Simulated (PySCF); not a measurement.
Precursor series Zr NH2-OCH3. All species are isolated molecules in the gas phase. One relaxed conformer stands for each flexible species; it need not be the lowest.

The numbers are results of B3LYP-D3(BJ)/def2-TZVP // PBE-D3(BJ)/def2-SVP run with PySCF 2.14.0, not measurements. B3LYP has the VWN-RPA correlation part, as in Gaussian. 

```json
[
 {"species": "0 of 4 NH2 replaced by OCH3 ([Zr(NH2)4])", "HOMO–LUMO gap (eV)": "[?]", "charge on the central atom (Mulliken) (e)": "1.70", "mean distance from the central atom to its bonded neighbours (Å)": "2.059", "coordination number": "4", "HOMO (eV)": "-6.47"},
 {"species": "1 of 4 NH2 replaced by OCH3 ([Zr(NH2)3(OCH3)])", "HOMO–LUMO gap (eV)": "[?]", "charge on the central atom (Mulliken) (e)": "1.70", "mean distance from the central atom to its bonded neighbours (Å)": "2.032", "coordination number": "4", "HOMO (eV)": "-6.48"},
 {"species": "2 of 4 NH2 replaced by OCH3 ([Zr(NH2)2(OCH3)2])", "HOMO–LUMO gap (eV)": "6.06", "charge on the central atom (Mulliken) (e)": "1.71", "mean distance from the central atom to its bonded neighbours (Å)": "2.005", "coordination number": "4", "HOMO (eV)": "[?]"},
 {"species": "3 of 4 NH2 replaced by OCH3 ([Zr(NH2)(OCH3)3])", "HOMO–LUMO gap (eV)": "[?]", "charge on the central atom (Mulliken) (e)": "1.73", "mean distance from the central atom to its bonded neighbours (Å)": "1.976", "coordination number": "4", "HOMO (eV)": "-6.56"},
 {"species": "4 of 4 NH2 replaced by OCH3 ([Zr(OCH3)4])", "HOMO–LUMO gap (eV)": "7.17", "charge on the central atom (Mulliken) (e)": "1.74", "mean distance from the central atom to its bonded neighbours (Å)": "[?]", "coordination number": "4", "HOMO (eV)": "[?]"}
]
```

Question: Fill in the missing entries.

Answer: 
- 0 of 4 NH2 replaced by OCH3 ([Zr(NH2)4]), HOMO–LUMO gap (eV): 6.14
- 1 of 4 NH2 replaced by OCH3 ([Zr(NH2)3(OCH3)]), HOMO–LUMO gap (eV): 6.19
- 2 of 4 NH2 replaced by OCH3 ([Zr(NH2)2(OCH3)2]), HOMO (eV): -6.41
- 3 of 4 NH2 replaced by OCH3 ([Zr(NH2)(OCH3)3]), HOMO–LUMO gap (eV): 6.33
- 4 of 4 NH2 replaced by OCH3 ([Zr(OCH3)4]), mean distance from the central atom to its bonded neighbours (Å): 1.945
- 4 of 4 NH2 replaced by OCH3 ([Zr(OCH3)4]), HOMO (eV): -7.29
